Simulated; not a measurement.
A set of 12 reactions (atomization), with CCSD(T)/CBS values in kJ/mol:

```csv
reaction,ΔE
`C#[C][In]([CH3])[C]#C` → 5 C• + 5 H• + In•,4491.5
`[CH3][InH][C]#CS` → 3 C• + 5 H• + In• + S•,3499.9
`F/C(I)=C(/F)I` → 2 C• + 2 F• + 2 I•,2022.4
`[F][Ge]([F])([F])[O][SiH3]` → 3 F• + Ge• + 3 H• + O• + Si•,3288.5
`FC=C(I)I` → 2 C• + F• + H• + 2 I•,2018.7
`F[SiH]([SiH3])I` → F• + 4 H• + I• + 2 Si•,2437.5
`F[Si](Cl)(Cl)[SiH2]Cl` → 3 Cl• + F• + 2 H• + 2 Si•,2688.2
`S[Si@H]1O[C@@H]1Cl` → C• + Cl• + 3 H• + O• + S• + Si•,2731.3
`F[SiH2]CBr` → Br• + C• + F• + 4 H• + Si•,2737.8
`[CH3][Sn]([OH])[F]`• → C• + F• + 4 H• + O• + Sn•,2753.6
`FC(F)C#CC(F)F` → 4 C• + 4 F• + 2 H•,4317.0
`N[Si]1(O)OCS1` → C• + 5 H• + N• + 2 O• + S• + Si•,4341.5
```

Isolated molecules relaxed with PBE0-D4/def2-TZVP; ΔE leaves out vibrations. CCSD(T)/CBS is the MP2 limit (def2-TZVPP, def2-QZVPP) plus CCSD(T) − MP2 in def2-TZVPP, frozen cores. This one scheme is used for every species, atoms too. For atomizations the MP2-based limit and the directly extrapolated one differ by several kJ/mol either way, and by 10 to 25 for some Ge, Se and Sn compounds, so smaller differences from it don't rank the levels. Functionals use def2-TZVPP. No spin–orbit coupling; open shells (•) take unrestricted orbitals. Spin–orbit coupling would lower the free atoms: a little for C, Cl, F, O, S, Si; clearly for Br, Ge; strongly for I, In, Sn. Elements past krypton have def2 core potentials. Bonds to Br, Ge, I, In, Sn are less sure, by a few kJ/mol each and by 10 to 20 or more in all where they break to atoms, as the def2 sets lack core-valence functions. Scalar relativity is left out up to krypton. Each species was taken in one conformer, which may not be the lowest.

Task: Give the mean, mean absolute and largest difference (level minus CCSD(T)/CBS, kJ/mol) for: PBE-D4, r2SCAN-D4, B2PLYP, PBE, r2SCAN, PBE0, SCS-MP2/def2-TZVPP, CCSD/def2-TZVPP, HF/def2-QZVPP, MP2/def2-QZVPP, SCS-MP2/def2-QZVPP, HF/CBS(def2), MP2/CBS(def2), CCSD/CBS(def2). (An estimate is asked.)

Result: Computed: 
| level | mean | mean absolute | largest |
| --- | --- | --- | --- |
| PBE-D4 | 74.9 | 81.6 | 236.6 |
| r2SCAN-D4 | 3.9 | 14.8 | 40.2 |
| B2PLYP | -52.6 | 52.6 | -73.5 |
| PBE | 53.6 | 72.3 | 219.6 |
| r2SCAN | -1.1 | 15.0 | 35.7 |
| PBE0 | -27.3 | 37.9 | -113.0 |
| SCS-MP2/def2-TZVPP | -47.4 | 47.4 | -71.2 |
| CCSD/def2-TZVPP | -161.9 | 161.9 | -234.9 |
| HF/def2-QZVPP | -934.4 | 934.4 | -1381.2 |
| MP2/def2-QZVPP | 59.3 | 60.3 | 153.7 |
| SCS-MP2/def2-QZVPP | 16.1 | 18.6 | 47.8 |
| HF/CBS(def2) | -933.3 | 933.3 | -1379.7 |
| MP2/CBS(def2) | 98.2 | 98.2 | 203.0 |
| CCSD/CBS(def2) | -64.9 | 64.9 | -100.9 |

The largest T1 diagnostic in the set is 0.017, for `[CH3][Sn]([OH])[F]`• (customary mark 0.045).

CCSD(T)/CBS is a level of theory with its own doubt, and the functionals carry their triple-zeta basis error, so these figures describe this set and don't rank the functionals.

Wall times of runs on species here (6 to 11 atoms): PBE-D4/def2-TZVPP single point (12 runs), 1.4 to 3.2 s each; PBE0-D4/def2-TZVPP single point (12 runs), 1.9 to 5.5 s each; r2SCAN-D4/def2-TZVPP single point (12 runs), 2.6 to 6.5 s each; PBE0-D4/def2-TZVP relaxation (12 runs), 17 s to 4.6 min each; PBE0-D4/def2-TZVP vibrational analysis (11 runs), 67 s to 3.2 min each; CCSD(T)/def2-TZVPP single point (12 runs), 69 s to 7.6 min each. They ran on 4 threads of various AMD EPYC, Arm Neoverse and Intel Xeon processors. The hosts were shared, so the times are rough. The program was a development build.
